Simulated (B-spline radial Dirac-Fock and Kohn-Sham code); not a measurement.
## Photoelectron lines of No⁷⁺ at 800 eV

System: nobelium as No⁷⁺, 1s2 2s2 2p6 3s2 3p6 3d10 4s2 4p6 4d10 4f14 5s2 5p6 5d10 5f9 6s2 6p6.

Input file task.json (cfg lists n, l and occupation; rrms is the nuclear radius in fm):

```json
{"items": [{
  "Z": 102,
  "q": 7,
  "cfg": [[1, 0, 2], [2, 0, 2], [2, 1, 6], [3, 0, 2], [3, 1, 6], [3, 2, 10], [4, 0, 2], [4, 1, 6], [4, 2, 10], [4, 3, 14], [5, 0, 2], [5, 1, 6], [5, 2, 10], [5, 3, 9], [6, 0, 2], [6, 1, 6]],
  "A": 259,
  "rrms": 5.8989,
  "do": ["binding", "quiet", "photo"],
  "hv": [40.7, 45.3, 80, 123.0, 300, 800, 2670.0, 5220.0, 5414.7, 6000, 9980.0, 15000, 17479.3, 30000, 38500.0, 65800.0]
}]}
```

Launch: `python xray_run.py task.json out`

Calculated with a B-spline atomic structure program, using the independent-particle Dirac-Slater model, thresholds from Dirac-Fock. The asymmetry parameter β is from the dipole term alone. Kinetic energies are from the vacuum level. Open shells are spread statistically over j, without multiplet splitting.

The last column is dσ/dΩ = σ/(4π) · [1 − (β/2) P₂(cos θ)] at θ = 0° from the beam of unpolarised light.

```
subshell  electrons  binding (eV)  kinetic (eV)  σ (kb)      β  dσ/dΩ (kb/sr)
   4f5/2          6         773.3         26.65    1450   0.94           60.9
   4f7/2          8         753.2         46.83       ?      ?              ?
      5s          2         619.8         180.2    25.0   0.53           1.47
   5p1/2          2         530.8         269.2    17.5  -0.05           1.42
   5p3/2          4         420.4         379.6    99.4   0.33           6.61
   5d3/2          4         287.5         512.5    87.0   0.02           6.87
   5d5/2          6         270.7         529.3     146   0.60           8.16
   5f5/2       3.86         122.4         677.6     119   0.67           6.28
   5f7/2       5.14         119.5         680.5     157   0.74           7.87
      6s          2         176.9         623.1    7.72   0.94          0.326
   6p1/2          2         144.3         655.7    4.76   0.28          0.326
   6p3/2          4         120.5         679.5    23.1   0.68           1.21
```

Question: What are σ and β for 4f7/2?

Answer: σ = 2110 kb, the largest of all subshells and 50 % of the total, and β = 0.71, which gives dσ/dΩ = 108 kb/sr.
